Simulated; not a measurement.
Ionisation ladder of californium, from Cf66+ to Cf87+. Each ion is in the ground configuration listed by NIST, and IE = E(next ion) - E(this ion). All-electron calculation, Dirac Kohn-Sham, relativistic LDA (MacDonald-Vosko exchange, VWN5 correlation), spin-unpolarised, spherical densities, finite nucleus; open shells fill j = l - 1/2 first; Fermi nuclear charge, rms radius 5.84 fm (estimated from 0.836 A^(1/3) + 0.57 fm). Program: a radial shooting solver on a logarithmic mesh with Libxc functionals.

Cf66+: configuration [Ar] 3d10 4s2 4p2; IE, Delta-SCF (eV) 5107.8; -e(HOMO) (eV) 5062.5; HOMO 4p1/2; IE, NIST (eV) 5100; kind theory; error (eV) +7.8
Cf67+: configuration [Ar] 3d10 4s2 4p1; IE, Delta-SCF (eV) 5198.3; -e(HOMO) (eV) 5153.1; HOMO 4p1/2; IE, NIST (eV) 5190; kind theory; error (eV) +8.3
Cf68+: configuration [Ar] 3d10 4s2; IE, Delta-SCF (eV) 5444.8; -e(HOMO) (eV) 5401.1; HOMO 4s1/2; IE, NIST (eV) 5430; kind theory; error (eV) +14.8
Cf69+: configuration [Ar] 3d10 4s1; IE, Delta-SCF (eV) 5530.9; -e(HOMO) (eV) 5488.3; HOMO 4s1/2; IE, NIST (eV) 5520; kind theory; error (eV) +10.9
Cf70+: configuration [Ar] 3d10; IE, Delta-SCF (eV) 8718.2; -e(HOMO) (eV) 8625.9; HOMO 3d5/2; IE, NIST (eV) 8730; kind theory; error (eV) -11.8
Cf71+: configuration [Ar] 3d9; IE, Delta-SCF (eV) 8903.8; -e(HOMO) (eV) 8810.7; HOMO 3d5/2; IE, NIST (eV) 8900; kind theory; error (eV) +3.8
Cf72+: configuration [Ar] 3d8; IE, Delta-SCF (eV) 9090.8; -e(HOMO) (eV) 8997.0; HOMO 3d5/2; IE, NIST (eV) 9090; kind theory; error (eV) +0.8
Cf73+: configuration [Ar] 3d7; IE, Delta-SCF (eV) 9279.2; -e(HOMO) (eV) 9184.7; HOMO 3d5/2; IE, NIST (eV) 9290; kind theory; error (eV) -10.8
Cf74+: configuration [Ar] 3d6; IE, Delta-SCF (eV) 9469.0; -e(HOMO) (eV) 9373.9; HOMO 3d5/2; IE, NIST (eV) 9480; kind theory; error (eV) -11.0
Cf75+: configuration [Ar] 3d5; IE, Delta-SCF (eV) 9660.3; -e(HOMO) (eV) 9564.4; HOMO 3d5/2; IE, NIST (eV) 9660; kind theory; error (eV) +0.3
Cf76+: configuration [Ar] 3d4; IE, Delta-SCF (eV) 10136.8; -e(HOMO) (eV) 10036.3; HOMO 3d3/2; IE, NIST (eV) 10140; kind theory; error (eV) -3.2
Cf77+: configuration [Ar] 3d3; IE, Delta-SCF (eV) 10338.7; -e(HOMO) (eV) 10237.5; HOMO 3d3/2; IE, NIST (eV) 10330; kind theory; error (eV) +8.7
Cf78+: configuration [Ar] 3d2; IE, Delta-SCF (eV) 10542.0; -e(HOMO) (eV) 10440.1; HOMO 3d3/2; IE, NIST (eV) 10550; kind theory; error (eV) -8.0
Cf79+: configuration [Ar] 3d1; IE, Delta-SCF (eV) 10746.6; -e(HOMO) (eV) 10644.1; HOMO 3d3/2; IE, NIST (eV) 10740; kind theory; error (eV) +6.6
Cf80+: configuration [Ar]; IE, Delta-SCF (eV) 11293.0; -e(HOMO) (eV) 11205.9; HOMO 3p3/2; IE, NIST (eV) 11300; kind theory; error (eV) -7.0
Cf81+: configuration [Ne] 3s2 3p5; IE, Delta-SCF (eV) 11467.5; -e(HOMO) (eV) 11380.2; HOMO 3p3/2; IE, NIST (eV) 11470; kind theory; error (eV) -2.5
Cf82+: configuration [Ne] 3s2 3p4; IE, Delta-SCF (eV) 11642.3; -e(HOMO) (eV) 11554.9; HOMO 3p3/2; IE, NIST (eV) 11650; kind theory; error (eV) -7.7
Cf83+: configuration [Ne] 3s2 3p3; IE, Delta-SCF (eV) 11817.3; -e(HOMO) (eV) 11729.8; HOMO 3p3/2; IE, NIST (eV) 11820; kind theory; error (eV) -2.7
Cf84+: configuration [Ne] 3s2 3p2; IE, Delta-SCF (eV) 13463.3; -e(HOMO) (eV) 13362.9; HOMO 3p1/2; IE, NIST (eV) 13450; kind theory; error (eV) +13.3
Cf85+: configuration [Ne] 3s2 3p1; IE, Delta-SCF (eV) 13663.9; -e(HOMO) (eV) 13563.7; HOMO 3p1/2; IE, NIST (eV) 13660; kind theory; error (eV) +3.9
Cf86+: configuration [Ne] 3s2; IE, Delta-SCF (eV) 14093.9; -e(HOMO) (eV) 14003.3; HOMO 3s1/2; IE, NIST (eV) 14080; kind theory; error (eV) +13.9
Cf87+: configuration [Ne] 3s1; IE, Delta-SCF (eV) 14269.8; -e(HOMO) (eV) 14183.7; HOMO 3s1/2; IE, NIST (eV) 14280; kind theory; error (eV) -10.2

Reference values: NIST Atomic Spectra Database (exp. = measured, semi-emp. = semi-empirical, theory = theoretical value adopted there). The ionisation energy per charge of the ion left behind rises most, in proportion, at Cf70+ ([Ar] 3d10), from 79.012 to 122.79 eV. Spin polarisation and multiplet splitting are left out, so open shells lie too high by an amount that depends on their filling.

Beside tabulated values, note that spin-unpolarised runs miss the spin-polarisation part of the exchange energy of open shells.

Cost: 23 timed runs behind this took 0.04 to 0.09 s of wall time each (median 0.06 s), on one thread (processor not recorded).
